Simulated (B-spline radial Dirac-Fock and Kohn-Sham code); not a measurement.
# Scattering functions of Np³⁰⁺

System: the Np³⁰⁺ ion in the configuration [Kr] 4d10 4f14 5s2 5p1.

Input file task.json (cfg lists n, l and occupation; rrms is the nuclear radius in fm):

```json
{"items": [{
  "Z": 93,
  "q": 30,
  "cfg": [[1, 0, 2], [2, 0, 2], [2, 1, 6], [3, 0, 2], [3, 1, 6], [3, 2, 10], [4, 0, 2], [4, 1, 6], [4, 2, 10], [4, 3, 14], [5, 0, 2], [5, 1, 1]],
  "A": 237,
  "rrms": 5.7436,
  "do": ["scatter"],
  "s": [0.0, 0.05, 0.1, 0.15, 0.2, 0.25, 0.3, 0.35, 0.4, 0.45, 0.5, 0.6, 0.7, 0.8, 0.9, 1.0, 1.1, 1.2, 1.4, 1.6, 1.8, 2.0, 2.5, 3.0, 3.5, 4.0, 5.0, 6.0],
  "pz": [0, 0.1, 0.14, 0.21, 0.29, 0.42, 0.6, 0.86, 1.2, 1.8, 2.5, 3.6, 5.2, 7.4, 11.0, 15.0, 22.0, 31.0, 45.0, 64.0, 92.0],
  "hv_scatter": [1000, 2000, 5000, 10000, 17479.3, 30000, 50000, 200000]
}]}
```

Command: `python xray_run.py task.json out`

These are calculated numbers from a radial atomic solver; the model is Dirac-Fock densities. f₀ is the Fourier transform of the spherical electron density, S the Waller-Hartree incoherent function, and s = sin θ/λ.

| s (Å⁻¹) | f₀ | S |
| --- | --- | --- |
| 0 | 63.000 | 0.000 |
| 0.05 | 62.892 | 0.094 |
| 0.1 | 62.568 | 0.374 |
| 0.15 | 62.036 | 0.827 |
| 0.2 | 61.303 | 1.437 |
| 0.25 | 60.385 | 2.182 |
| 0.3 | 59.294 | 3.037 |
| 0.35 | 58.051 | 3.979 |
| 0.4 | 56.673 | 4.982 |
| 0.45 | 55.183 | 6.026 |
| 0.5 | 53.600 | 7.092 |
| 0.6 | 50.238 | 9.238 |
| 0.7 | 46.744 | 11.350 |
| 0.8 | 43.252 | 13.398 |
| 0.9 | 39.865 | 15.377 |
| 1 | 36.659 | 17.285 |
| 1.1 | 33.683 | 19.119 |
| 1.2 | 30.963 | 20.874 |
| 1.4 | 26.321 | 24.135 |
| 1.6 | 22.684 | 27.084 |
| 1.8 | 19.913 | 29.787 |
| 2 | 17.833 | 32.306 |
| 2.5 | 14.541 | 37.911 |
| 3 | 12.418 | 42.380 |
| 3.5 | 10.569 | 45.725 |
| 4 | 8.894 | 48.246 |
| 5 | 6.466 | 51.881 |
| 6 | 5.214 | 54.422 |

f₀ starts at the number of electrons, 63, and has fallen to half at s ≈ 1.18 Å⁻¹. The sum of ⟨r²⟩ over the electrons is 5.896 bohr².
